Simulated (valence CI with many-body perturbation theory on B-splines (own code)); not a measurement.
## Es LXXXV in three bases

Calculated by configuration interaction combined with many-body perturbation theory (CI+MBPT): five valence electrons over a frozen Dirac-Fock core [Ne], a basis of 9 s, 9 p, 8 d, 6 f, 3 g, 1 h functions for each j, with the one-electron correlation potential Σ1, the two-electron term Σ2, the three-electron term Σ3, Breit, model QED; selected CI, second order for the rest, scaled by the run's own slope (own B-spline code, finite nucleus).

The last digits are not significant, and no measured levels were compared; by estimate large intervals hold to a few tenths of a per cent, small ones and those within an open d or f shell to about a per cent. Among the levels kept, up to 1200 cm⁻¹ of a level comes from second order outside the variational space, and about a tenth of that is noise between levels of different J, which matters for small intervals.

The reference run has the lowest level (3s^2 3p1/2^2 3p3/2) J=3/2 and an ionisation energy of 12109.2 eV. Its largest variational space holds 20000 state functions.

Levels are named by their leading jj configuration (3d3/2^4 stands for four electrons in 3d with j = 3/2), which in mixed levels can hold well under half, so a name can repeat and another be missing. Letters in brackets count levels of one name in rising energy.

Changed runs:
A. basis 6 s, 6 p, 5 d, 3 f, 1 g
B. basis 5 s, 5 p, 4 d, 2 f

Excitation energies of the reference run in cm⁻¹, and shifts in cm⁻¹:

| Level | Reference | A | B |
| --- | --- | --- | --- |
| (3s^2 3p1/2^2 3d3/2) J=3/2 | 2707520 | +276 | +705 |
| (3s^2 3p1/2^2 3d5/2) J=5/2 | 5378160 | +426 | +1093 |
| (3s^2 3p1/2 3p3/2^2) J=3/2 | 12047400 | -112 | -492 |
| (3s^2 3p1/2 3p3/2^2) J=5/2 | 12170500 | +67 | +75 |
| (3s^2 3p1/2 3p3/2^2) J=1/2 | 12357000 | +31 | +169 |
| (3s 3p1/2^2 3p3/2^2) J=5/2 | 14353400 | -175 | -606 |
| (3s^2 3p1/2 3p3/2 3d3/2) J=3/2 [a] | 14602100 | -44 | -352 |
| (3s 3p1/2^2 3p3/2^2) J=1/2 | 14691100 | -77 | -228 |
| (3s^2 3p1/2 3p3/2 3d3/2) J=5/2 [a] | 14704600 | +168 | +143 |
| (3s^2 3p1/2 3p3/2 3d3/2) J=1/2 [a] | 14763400 | +36 | -80 |
| (3s^2 3p1/2 3p3/2 3d3/2) J=3/2 [b] | 14784600 | +113 | +123 |
| (3s^2 3p1/2 3p3/2 3d3/2) J=7/2 | 14836400 | +417 | +1023 |
| Ionisation energy (eV) | 12109.2 | -0.038 | -0.16 |

Cost: 3 timed runs behind this took 30 to 58 s of wall time each, on one thread of Arm Neoverse N1. The hosts were shared with other jobs, which can slow a run.
